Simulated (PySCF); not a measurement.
Input for PySCF:
```python
from pyscf import gto, scf, mp

mol = gto.M(
    atom='''
C    -0.77071948    0.11205340   -0.02502897
N     0.69755629   -0.10141635    0.02265301
H    -1.22221644   -0.55838622   -0.75295779
H    -0.98986314    1.13881131   -0.30956972
H    -1.20846834   -0.08311829    0.95144588
H     0.91217603   -1.07122392    0.29134982
H     1.13138247    0.52994390    0.70965040
H     1.11841225    0.08156726   -0.89831582
''',
    basis='def2-tzvp',
    charge=1,
    verbose=4,
)

mf = scf.RHF(mol)
mf.kernel()

pt = mp.MP2(mf, frozen=2)
pt.kernel()
print('E(MP2) = %.10f' % pt.e_tot)
```

### Question
Give the number of basis functions at the level PySCF with MP2/def2-TZVP.

### Answer
98

### Question
What is the computed nuclear repulsion energy (MP2/def2-TZVP)?

### Answer
48.0332 Eh

### Question
What SCF-reference HOMO energy does MP2/def2-TZVP give?

### Answer
-21.14 eV
